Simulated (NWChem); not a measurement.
```csv
,SMILES,formula,geometry optimised at
A,CS[SiH3],CH6SSi,PBE0/def2-SVP
B,[Cl][Sn][Br],"SnBrCl, singlet",PBE0/def2-SVP
C,[Br][Sn][I],"SnIBr, singlet",PBE0/def2-SVP
D,[SnH][Br],"SnHBr, singlet",PBE0/def2-SVP
```

**Question.** Rank by static isotropic polarisability, lowest first, as NWChem gives it at PBE/def2-SVPD; def2 core potentials past Kr.

**Answer.** A (66.0 bohr³), D (70.2 bohr³), B (82.5 bohr³), C (109.5 bohr³)
